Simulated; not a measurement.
An input meant for MgMe(SeMe) (C2H6MgSe) (charge 0, singlet; atoms displaced at random, 0.03 Å in each coordinate).

```yaml
crystal:
  periodic: [false, false, false]
  atoms:
    - {symbol: Mg, position_ang: [0.264125, -0.960756, 0.192826]}
    - {symbol: C, position_ang: [0.491337, -1.383863, 2.180607]}
    - {symbol: H, position_ang: [-0.439364, -1.403511, 2.754833]}
    - {symbol: H, position_ang: [1.100467, -0.568358, 2.744647]}
    - {symbol: H, position_ang: [1.011390, -2.411616, 2.347450]}
    - {symbol: Se, position_ang: [-0.045762, -0.434035, -2.157873]}
    - {symbol: C, position_ang: [-0.514365, 1.500359, -1.978248]}
    - {symbol: H, position_ang: [-1.440058, 1.626333, -1.319352]}
    - {symbol: H, position_ang: [-0.723040, 1.902466, -2.966307]}
    - {symbol: H, position_ang: [0.321684, 2.164764, -1.584802]}
basis:
  gaussian: {orbitals: cc-pVDZ, nuclear_model: gaussian}
hamiltonian: {xc: {name: revPBE0}, dispersion: d4}
scf: {max_iter: 3}
```

```sh
$ dft run in.yaml --threads 4 --pin off --events-out ev --progress --plain --max-ram 3916MiB
```

Output, abridged:

```
Error: invalid value for `basis.gaussian`: such a run doesn't read scf.max_iter; remove what it names
```

In this input the input holds a key that doesn't belong there. The program refused the input.

Cost: the run behind this (10 atoms in its input) lasted 0.05 s of wall time on 4 threads of Arm Neoverse V2. The host was shared, and the program was a development build.
